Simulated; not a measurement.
Values are calculated unless marked as measured or tabulated.
Pa1.75+, 89.25 electrons, occupied as [Rn] 5f2 7s(up 1, down 0.25) (fractional occupations, a model configuration).

Code: a radial shooting solver on a logarithmic mesh with Libxc functionals. Model: scalar-relativistic Kohn-Sham, r2SCAN, spin-polarised, spherical densities, finite nucleus; open shells are filled with parallel spins first (spin-orbit coupling, left out, can overturn this in heavy ions); meta-GGA in the generalised Kohn-Sham scheme; Fermi nuclear charge, rms radius 5.6995 fm.

Energy parts (eV):
| part | energy |
|---|---|
| total | -739967.80 |
| kinetic | 865365.62 |
| electron-nucleus | -1867668.22 |
| Hartree | 274923.72 |
| exchange-correlation | -12588.92 |

Orbitals (lengths in bohr, moments of r in powers of bohr):
orbital  occ.  eigenvalue (eV)      <r>       <r^4>      <r^2>
1s up       1        -113029.9  0.01388   2.079e-07  0.0002702
1s down     1        -113029.9  0.01388   2.079e-07  0.0002702
2s down     1        -21092.43  0.05826  0.00002861   0.004040
2s up       1        -21092.43  0.05826  0.00002861   0.004040
2p down     3        -17597.87  0.05413  0.00002577   0.003592
2p up       3        -17597.87  0.05413  0.00002577   0.003592
3s up       1        -5329.002   0.1502    0.001008    0.02584
3s down     1        -5328.775   0.1502    0.001008    0.02584
3p up       3        -4352.450   0.1542    0.001194    0.02761
3p down     3        -4352.216   0.1542    0.001194    0.02761
3d up       5        -3486.463   0.1403   0.0009232    0.02300
3d down     5        -3486.287   0.1403   0.0009231    0.02300
4s up       1        -1365.585   0.3258     0.02050     0.1197
4s down     1        -1365.460   0.3259     0.02050     0.1197
4p up       3        -1045.217   0.3502     0.02829     0.1392
4p down     3        -1045.126   0.3502     0.02829     0.1392
4d up       5        -715.4348   0.3640     0.03588     0.1525
4d down     5        -715.3280   0.3641     0.03587     0.1525
4f up       7        -364.6972   0.3624     0.04269     0.1540
4f down     7        -364.4933   0.3623     0.04262     0.1540
5s up       1        -311.6307   0.6845      0.3845     0.5234
5s down     1        -310.9458   0.6836      0.3823     0.5220
5p up       3        -213.7273   0.7695      0.6320     0.6643
5p down     3        -212.7300   0.7681      0.6273     0.6619
5d up       5        -108.0695   0.9083       1.337     0.9374
5d down     5        -106.6984   0.9062       1.330     0.9336
6s up       1         -59.8698    1.510       9.269      2.545
6s down     1         -58.5002    1.520       9.532      2.580
6p up       3         -35.9271    1.839       21.44      3.799
6p down     3         -34.8604    1.845       21.43      3.816
5f up       2         -15.0256    1.517       17.46      2.836
7s up       1         -14.3751    3.598       289.4      14.36
5f down     0         -13.4065    1.532       18.79      2.908
7s down  0.25         -12.7633    3.727       345.6      15.51

The highest occupied level is 7s down at -12.763 eV. The configuration is held as typed, so some empty levels lie below it. The spin density at the nucleus is 154.3 e/bohr^3 (1s 0.7, 2s 0.1, 3s -5.0, 4s 6.5, 5s -24.2, 6s 25.2, 7s 150.9). Summed over all electrons, <r^2> = 71.49 bohr^2, which gives a Langevin (diamagnetic) susceptibility term of -56.6 x 10^-6 cm^3/mol. The density falls to 0.001 e/bohr^3 at r = 4.64 bohr. Spin moment in Bohr magnetons: 2.75.

Cost: the calculation behind this took 0.36 s on one thread (processor not recorded).
